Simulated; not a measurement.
`C[S][Mg][S]C` + H₂ → `C[S][MgH]` + CH₃SH at 500 K and 1 bar (hydrogenolysis of a Mg–S bond).

Gas-phase electronic energies from the program, PBE0-D4/def2-TZVP geometries. CCSD(T)/CBS adds triple-zeta CCSD(T) − MP2 to the extrapolated MP2 energy (def2 sets, frozen cores). This one scheme is used for every species. For Mg outer-core shells are correlated without core-valence functions, which leaves a few kJ/mol of doubt a bond. Each species was taken in one conformer, which may not be the lowest.

| species | CCSD(T)/CBS energy (Eh) | H − E (kJ/mol) | S (J/(mol·K)) |
| --- | --- | --- | --- |
| `C[S][Mg][S]C` | -1075.23486 | 257.7 | 483.2 |
| H₂ | -1.17544 | 41.0 | 145.5 |
| `C[S][MgH]` | -638.14397 | 149.7 | 358.7 |
| CH₃SH | -438.22835 | 145.1 | 283.7 |

H − E and S are ideal-gas, rigid-rotor, harmonic terms from PBE0-D4/def2-TZVP, for one conformer and one mirror image of each species. For small species the MP2-based limit differs from directly extrapolated CCSD(T) by up to some mEh (0.8 for H₂); such offsets cancel only in part. 1 Eh = 2625.50 kJ/mol, R = 8.31446 J/(mol·K).

By hand: ΔE, ΔH, ΔS and ΔG.

ΔE = (-638.14397) + (-438.22835) − (-1075.23486) − (-1.17544) = 0.03798 Eh = 99.7 kJ/mol. Δ(H − E) = 149.7 + 145.1 − 257.7 − 41.0 = -3.9, so ΔH = 95.8 kJ/mol. ΔS = 358.7 + 283.7 − 483.2 − 145.5 = 13.7 J/(mol·K). ΔG = 95.8 − 500 × (13.7)/1000 = 89.0 kJ/mol.

By hand: the equilibrium constant, and the temperature at which ΔG would vanish if ΔH and ΔS stayed fixed.

log₁₀ K = −ΔG/(RT ln 10) = -9.3. ΔG = 0 at ΔH/ΔS = 6993 K, far beyond where these terms or the molecules hold.

The number of gas molecules stays the same, so ΔS is small and ΔH decides. A doubt of 5 kJ/mol in ΔE shifts log₁₀ K by 0.5 here. Other conformers and mirror images would add mixing entropy, several J/(mol·K) or more a flexible species. Modes under 60 cm⁻¹, often nearly free rotors, make the harmonic entropy too high. These are equilibria of isolated gas molecules and say nothing of rates. Largest T1 diagnostic: 0.009 (customary marks: 0.02 for closed shells, 0.045 for open ones).

Wall-clock times of runs on species here (2 to 11 atoms): PBE0-D4/def2-TZVP relaxation (4 runs), 0.15 to 74 s each; PBE0-D4/def2-TZVP vibrational analysis (4 runs), 0.15 to 94 s each. They ran on 2 to 4 threads of AMD EPYC 7R13 or Intel Xeon 6975P-C (where recorded). Some hosts were shared, so the times are rough. The program was a development build.
